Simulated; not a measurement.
Neutral dubnium, 105 electrons, occupied as [Rn] 5f14 6d3 7s2.

Method: scalar-relativistic Kohn-Sham, LB94 model potential, spin-polarised, spherical densities, finite nucleus; open shells are filled with parallel spins first (spin-orbit coupling, left out, can overturn this in heavy ions); Fermi nuclear charge, rms radius 5.96 fm (estimated from 0.836 A^(1/3) + 0.57 fm); computed with a radial shooting solver on a logarithmic mesh with Libxc functionals.

Energy parts (hartree):
kinetic: 49778.4969
electron-nucleus: -103011.0291
Hartree: 14386.3559
(The LB94 potential has no energy functional, so no total or exchange-correlation energy is given.)

Orbitals (lengths in bohr, moments of r in powers of bohr; <r^-3> diverges for s and p1/2; r(max) is where P^2 peaks; r(90%) holds 90 % of the orbital's charge):
| orbital | occ. | eigenvalue (hartree) | <r^-3> | <r^4> | r(90%) | r(max) |
|---|---|---|---|---|---|---|
| 1s down | 1 | -5957.619 | - | 9.259e-08 | 0.0208 | 0.006205 |
| 1s up | 1 | -5957.619 | - | 9.259e-08 | 0.0208 | 0.006205 |
| 2s up | 1 | -1176.829 | - | 0.00001177 | 0.0729 | 0.03875 |
| 2s down | 1 | -1176.828 | - | 0.00001177 | 0.0729 | 0.03875 |
| 2p up | 3 | -922.4274 | 85860 | 0.00001267 | 0.0741 | 0.03473 |
| 2p down | 3 | -922.4268 | 85860 | 0.00001267 | 0.0741 | 0.03473 |
| 3s up | 1 | -309.6871 | - | 0.0004151 | 0.177 | 0.1111 |
| 3s down | 1 | -309.6860 | - | 0.0004151 | 0.177 | 0.1111 |
| 3p up | 3 | -241.1122 | 21960 | 0.0005613 | 0.191 | 0.1175 |
| 3p down | 3 | -241.1112 | 21960 | 0.0005613 | 0.191 | 0.1175 |
| 3d up | 5 | -193.5106 | 2113 | 0.0004444 | 0.181 | 0.09682 |
| 3d down | 5 | -193.5091 | 2113 | 0.0004444 | 0.181 | 0.09682 |
| 4s up | 1 | -85.12826 | - | 0.007929 | 0.367 | 0.2463 |
| 4s down | 1 | -85.12633 | - | 0.007929 | 0.367 | 0.2463 |
| 4p up | 3 | -62.93859 | 6146 | 0.01198 | 0.408 | 0.2704 |
| 4p down | 3 | -62.93718 | 6146 | 0.01198 | 0.408 | 0.2704 |
| 4d up | 5 | -44.81870 | 553.6 | 0.01457 | 0.430 | 0.2730 |
| 4d down | 5 | -44.81740 | 553.6 | 0.01457 | 0.430 | 0.2730 |
| 4f up | 7 | -27.08688 | 129.5 | 0.01395 | 0.427 | 0.2315 |
| 4f down | 7 | -27.08570 | 129.5 | 0.01395 | 0.427 | 0.2315 |
| 5s up | 1 | -20.51911 | - | 0.1215 | 0.724 | 0.4944 |
| 5s down | 1 | -20.51593 | - | 0.1215 | 0.724 | 0.4944 |
| 5p up | 3 | -13.22975 | 1672 | 0.2145 | 0.835 | 0.5596 |
| 5p down | 3 | -13.22593 | 1672 | 0.2147 | 0.836 | 0.5596 |
| 5d up | 5 | -6.87420 | 127.8 | 0.3963 | 0.976 | 0.6209 |
| 5d down | 5 | -6.87220 | 127.7 | 0.3974 | 0.977 | 0.6209 |
| 6s down | 1 | -3.32968 | - | 2.638 | 1.56 | 1.017 |
| 6s up | 1 | -3.31661 | - | 2.642 | 1.56 | 1.016 |
| 6p down | 3 | -1.57033 | 276.1 | 7.210 | 2.01 | 1.244 |
| 6p up | 3 | -1.55829 | 274.4 | 7.398 | 2.03 | 1.244 |
| 5f down | 7 | -1.08271 | 18.13 | 1.744 | 1.39 | 0.7227 |
| 5f up | 7 | -1.07855 | 18.20 | 1.752 | 1.39 | 0.7220 |
| 7s up | 1 | -0.39015 | - | 161.5 | 4.41 | 2.561 |
| 7s down | 1 | -0.36038 | - | 166.6 | 4.44 | 2.523 |
| 6d up | 3 | -0.27553 | 8.304 | 90.98 | 3.78 | 1.794 |
| 6d down | 0 | -0.26252 | 9.035 | 82.73 | 3.66 | 1.760 |

The highest occupied level is 6d up at -7.498 eV. Summed over all electrons, <r^2> = 81.67 bohr^2, which gives a Langevin (diamagnetic) susceptibility term of -64.7 x 10^-6 cm^3/mol.

Run time: the run behind this needed 5.9 s of wall time on one thread (processor not recorded).
